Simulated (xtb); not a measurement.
Intended: C₃H₇O (SMILES C[C](C)O), doublet, geometry from GFN2-xTB, atoms displaced at random by about 0.06 Å a coordinate, GFN2-xTB run with xtb 6.7.1.

The xtb input:
```
$ xtb mol.xyz --gfn 2 --chrg 0 --uhf 1 --ohess --alpb tf --json

# file mol.xyz
11

O      0.03053897     1.36984637     0.08141962
C     -0.03708341     0.00884562     0.19872099
H      1.01746175     1.77662868     0.09989500
C     -1.26325539    -0.60166438    -0.03619361
C      1.18773076    -0.86748235     0.03608270
H     -1.47043372    -0.89295565    -1.07629903
H      1.37074772    -0.70959269    -1.13426247
H     -2.05181382     0.05056311     0.42157898
H      2.19664781    -0.25692172     0.43715384
H     -1.45404638    -1.56350749     0.53637779
H      1.28988324    -1.79865524     0.29147492
```

What the program printed (banner, timings and long lists left out):

```
   ID    Z sym.   atoms
    1    8 O      1
    2    6 C      2, 4, 5
    3    1 H      3, 6-11

           -------------------------------------------------
          |                Calculation Setup                |
           -------------------------------------------------

########################################################################
[ERROR] Program stopped due to fatal error
-2- Could not setup defaults
-1- solv_model_loadInternalParam: solvent: 'tf' is not parametrized
########################################################################
```

**Question.** Why isn't this the intended calculation, and what should change?

**Answer.** The solvent name is misspelt. The program stops before any SCF cycle: `-1- solv_model_loadInternalParam: solvent: 'tf' is not parametrized`. Mend: a solvent from the ALPB list, or none as in the mended run.
```diff
-$ xtb mol.xyz --gfn 2 --chrg 0 --uhf 1 --ohess --alpb tf --json
+$ xtb mol.xyz --gfn 2 --chrg 0 --uhf 1 --ohess --json
```
The mended run converges to -13.98280 Eh.
